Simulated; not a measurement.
Species: C2HClF3 (charge 0, doublet). It need not be the lowest isomer of its formula. 
Structure (B3LYP-D3(BJ)/def2-TZVP minimum search):
```
C
F 1 1.3461
F 1 1.3495 2 107.78
F 1 1.3502 2 107.71 3 -114.46
C 1 1.4847 2 109.43 4 -122.75
H 5 1.0772 1 120.90 2 1.49
Cl 5 1.6848 6 119.33 1 -179.14
```
Charge 0, spin multiplicity 2.

Wanted: atomisation energy (electronic, to ground-state atoms), in kcal/mol. Cores are frozen in the correlated levels unless marked. UHF or UKS for open shells. Spin-orbit coupling is left out. Non-relativistic. The coupled-cluster limit lacks core correlation, which all-electron functionals hold. CBS marks a two-point X^-3 extrapolation of the correlation energy; Hartree-Fock from the larger set. [CCSD(T)-MP2]/basis is that difference in the basis named.

```tsv
level	program	atomisation energy (kcal/mol)
BLYP-D4/def2-TZVPD	unnamed code + dftd4	630.7
BLYP/def2-TZVPD	unnamed code	623.2
B97M-V/def2-TZVPD	unnamed code	629.3
PBE0/STO-3G	unnamed code	652.6
PBE0/6-31G*	unnamed code	640.0
PBE0/def2-SVP	unnamed code	647.0
PBE0-D4/def2-TZVP	unnamed code + dftd4	637.3
PBE0/def2-TZVP	unnamed code	634.5
CAM-B3LYP/def2-TZVPD	unnamed code	627.7
B2PLYP/def2-TZVPD	unnamed code	618.0
RPA@PBE/cc-pV(T+d)Z	unnamed code	554.1
MP2/6-31G	unnamed code	496.1
SCS-MP2/STO-3G	unnamed code	496.1
SCS-MP2/cc-pV(D+d)Z	unnamed code	575.0
RI-MP2/CBS(cc-pV(T+d)Z,cc-pV(Q+d)Z)+[CCSD(T)-MP2]/cc-pV(T+d)Z	unnamed code	625.4
```
